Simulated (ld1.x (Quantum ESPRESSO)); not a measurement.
# Which change was made? (Ce, TM)

```
Element                 : Ce (Z = 58)
Generator               : ld1.x (Quantum ESPRESSO) 7.5
Type                    : norm-conserving Troullier–Martins (Kleinman–Bylander form)
Functional              : LDA (PZ)
Relativity              : fully relativistic
Frozen core             : [Kr] 4d10
Valence charge          : 12
Reference configuration : 4f1 5s2 5p6 5d1 6s2 6p0
Partial waves           : 5s (bound): rc 2.25 bohr; 5p (bound): rc 1.65 bohr; 5d (bound): rc 2.25 bohr; 4f (bound): rc 1.80 bohr
Local potential         : all-electron potential smoothed inside 2.05 bohr (lloc = -1)
Core correction         : none
```

Open shells are filled in proportion to 2j + 1 (rel_dist='average').

Occupied shells without a wave of their own: 6s. They enter only through the test configuration that unscreens the potential.

Cutoffs, loose and tight: the cutoffs (Ry, on a coarse ladder) from which the occupation-weighted sum of valence levels, in a spherical-Bessel basis at the reference potential, stays within 10 and 1 mRy of its value at 400 Ry. They do not see the model core or the augmentation charge, which bear on the density cutoff. Test errors are all-electron minus pseudo excitation energies from the reference, over the configurations 4f1 5s2 5p6 5d1 6s1 6p0; 4f1 5s2 5p6 5d1 6s0 6p0; 4f1 5s2 5p6 5d0 6s0 6p0; 4f0 5s2 5p6 5d0 6s0 6p0; 4f1 5s2 5p6 5d0 6s2 6p0; 4f1 5s2 5p6 5d1.5 6s1.5 6p0; 4f1 5s2 5p6 5d1 6s0 6p1; variants that change the core or the reference have their own tests. The largest error is taken over the tests solved by every variant that gives reliable tests at all, those not shown here included: 4f0 5s2 5p6 5d0 6s0 6p0; 4f1 5s2 5p6 5d0 6s0 6p0; 4f1 5s2 5p6 5d0 6s2 6p0; 4f1 5s2 5p6 5d1 6s0 6p0; 4f1 5s2 5p6 5d1 6s1 6p0; 4f1 5s2 5p6 5d1.5 6s1.5 6p0.

The base gives: outcome: generated, misses its reference levels by 0.43 eV; bound ghosts: not determined; largest test error (meV): -3305.

Problem. After one change the result is: outcome: generated, misses its reference levels by 0.51 eV; bound ghosts: not determined; largest test error (meV): -4134. Which change was it?
A. local potential the s channel
B. type ultrasoft; waves now 5s (bound): rcut 1.95, rcutus 2.25 bohr; 6s (bound): rcut 1.95, rcutus 2.25 bohr; 5p (bound): rc 1.65 bohr; 6p (bound): rc 1.65 bohr; 5d (bound): rcut 1.95, rcutus 2.25 bohr; 5d channel at 0.25 Ry: rcut 1.95, rcutus 2.25 bohr; 4f (bound): rcut 1.55, rcutus 1.80 bohr; 4f channel at 0.05 Ry: rcut 1.55, rcutus 1.80 bohr; local potential all-electron potential smoothed inside 1.75 bohr (lloc = -1); augmentation built from norm-conserving waves at rcut, not smoothed further
C. functional PBE

Solution. C. The others give: local potential the s channel → outcome: failed: run_pseudo: Errors in PS-KS equation | type ultrasoft; waves now 5s (bound): rcut 1.95, rcutus 2.25 bohr; 6s (bound): rcut 1.95, rcutus 2.25 bohr; 5p (bound): rc 1.65 bohr; 6p (bound): rc 1.65 bohr; 5d (bound): rcut 1.95, rcutus 2.25 bohr; 5d channel at 0.25 Ry: rcut 1.95, rcutus 2.25 bohr; 4f (bound): rcut 1.55, rcutus 1.80 bohr; 4f channel at 0.05 Ry: rcut 1.55, rcutus 1.80 bohr; local potential all-electron potential smoothed inside 1.75 bohr (lloc = -1); augmentation built from norm-conserving waves at rcut, not smoothed further → outcome: failed: compute_chi: n is too large.

Run times: 4 timed runs behind this (2 unconverged or failed) lasted 0.31 to 3.7 s of wall time each, on one thread (processor not recorded).
